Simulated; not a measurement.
`OC[O][GeH3]` + NH₃ → `NC[O][GeH3]` + H₂O  (substitution at a C–O bond)

Computed with an electronic-structure code on PBE0-D4/def2-TZVP structures; ΔE is electronic, products minus reactants. CCSD(T)/CBS is the MP2 limit (def2-TZVPP, def2-QZVPP) plus CCSD(T) − MP2 in def2-TZVPP, frozen cores. This one scheme is used for every species. DFT in def2-TZVPP. For Ge outer-core shells are correlated without core-valence functions, which leaves a few kJ/mol of doubt a bond. Scalar relativity is left out up to krypton. One conformer a species, not always the lowest.

```tsv
level	ΔE (kJ/mol)
r2SCAN-D4	-10.5
ωB97X-V	-10.4
ωB97M-V	-11.2
PBE	-11.3
MP2/def2-TZVPP	-16.1
CCSD/def2-TZVPP	-12.3
CCSD(T)/def2-TZVPP	-12.9
CCSD/CBS(def2)	-14.8
```

Question: What does CCSD(T)/CBS give? (An estimate is asked.)

Answer: The calculation gave: -15.4 kJ/mol. The listed levels differ from it by 4.9, 5.0, 4.2, 4.1, -0.7, 3.1, 2.5, 0.6 kJ/mol.

Largest T1 diagnostic among the species: 0.012.

In def2-TZVPP, CCSD(T) changes the Hartree–Fock value by −7.4 kJ/mol (the triples alone add −0.6 kJ/mol) and MP2 changes it by −10.7 kJ/mol.

CCSD(T)/CBS has its own doubt, a few kJ/mol and more with outer-core shells, so smaller differences from it don't rank the levels.

Wall times of runs on species here (3 to 11 atoms): B97M-V/def2-TZVPP single point (3 runs), 0.55 to 6 s each; CCSD(T)/def2-TZVPP single point (4 runs), 0.3 s to 2.2 min each. They ran on 2 to 4 threads of various AMD EPYC and Arm Neoverse processors (where recorded). Some hosts were shared with other jobs. The program was a development build.
